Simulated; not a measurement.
Two members of one family (Series AlMe2X), computed with an electronic-structure code in the gas phase. The two geometries come from different levels. Binding counts from free atoms in the multiplicity of their measured ground term, without zero-point energy. A dash marks a value that wasn't run or was left out as unsound. The structures are stationary points that may keep the symmetry of their start.

First: AlMe2(AsH2) (singlet, charge 0, PBE-D4/def2-SVP geometry).

Cartesian coordinates in Å:
```
Al -0.022 0.092 0.141
C -1.662 -0.181 -0.918
H -2.561 0.049 -0.303
H -1.768 -1.222 -1.285
H -1.706 0.499 -1.795
C 1.105 -1.429 0.691
H 1.487 -1.974 -0.200
H 0.505 -2.166 1.269
H 1.978 -1.141 1.310
As 0.510 2.353 0.955
H 1.985 2.157 0.551
H 0.147 2.964 -0.415
```

```
                 level  HOMO (eV)  LUMO (eV)  gap (eV)  vertical IE (eV)  vertical triplet (eV)  binding per atom (eV)
      PBE-D4/def2-TZVP      -5.72      -1.65      4.07              8.53                   3.95                   3.44
   r2SCAN-D4/def2-TZVP      -5.97      -1.37      4.60              8.61                   4.03                   3.42
     PBE0-D4/def2-TZVP      -6.75      -0.90      5.86              8.70                   4.14                   3.41
    BHLYP-D4/def2-TZVP      -7.64      -0.11      7.53                 –                      –                   3.35
CAM-B3LYP-D4/def2-TZVP      -7.95       0.05      8.01                 –                      –                   3.42
```

Second: AlMe2(SiH3) (singlet, charge 0, PBE0-D4/def2-SVP geometry).

```xyz
13

Al   -0.096   -0.023    0.170
C     0.354   -1.622    1.210
H    -0.105   -1.630    2.212
H     1.445   -1.735    1.330
H     0.011   -2.530    0.681
C    -1.475    1.218    0.802
H    -1.172    1.664    1.766
H    -2.420    0.680    0.999
H    -1.694    2.043    0.107
Si    1.089    0.401   -1.950
H     0.149    0.410   -3.123
H     2.147   -0.619   -2.254
H     1.767    1.742   -1.950
```

**Question.** Estimate how these quantities change from the first to the second (second minus first).

**Answer.** 
| level | Δ HOMO (eV) | Δ LUMO (eV) | Δ gap (eV) | Δ vertical IE (eV) | Δ vertical triplet (eV) | Δ binding per atom (eV) |
| --- | --- | --- | --- | --- | --- | --- |
| PBE-D4/def2-TZVP | -0.33 | -0.48 | -0.15 | 0.27 | -0.41 | 0.01 |
| r2SCAN-D4/def2-TZVP | -0.31 | -0.52 | -0.20 | 0.27 | -0.46 | 0.03 |
| PBE0-D4/def2-TZVP | -0.38 | -0.47 | -0.09 | 0.32 | -0.42 | 0.03 |
| BHLYP-D4/def2-TZVP | -0.48 | -0.46 | 0.02 | – | – | 0.05 |
| CAM-B3LYP-D4/def2-TZVP | -0.44 | -0.45 | -0.01 | – | – | 0.03 |

Wall time of the runs: BHLYP-D4/def2-TZVP single point (2 runs, 12 to 13 atoms), 2.2 to 2.8 s each; CAM-B3LYP-D4/def2-TZVP single point (2 runs, 12 to 13 atoms), 2.3 to 3 s each; PBE-D4/def2-TZVP single point (6 runs, 12 to 13 atoms), 1.5 to 4.1 s each; PBE0-D4/def2-TZVP single point (6 runs, 12 to 13 atoms), 2.1 to 6.5 s each; r2SCAN-D4/def2-TZVP single point (6 runs, 12 to 13 atoms), 2.8 to 9 s each; PBE0-D4/def2-SVP relaxation (13 atoms), 7 s; PBE-D4/def2-SVP relaxation (12 atoms), 21 s. They ran on 4 threads of Arm Neoverse V1 or Arm Neoverse V2. Launch command: `dft run in.yaml --threads 4 --pin off --events-out ev --progress --plain --max-ram 3916MiB`. This isn't a like-for-like benchmark. The hosts were shared with other jobs. The program was a development build.
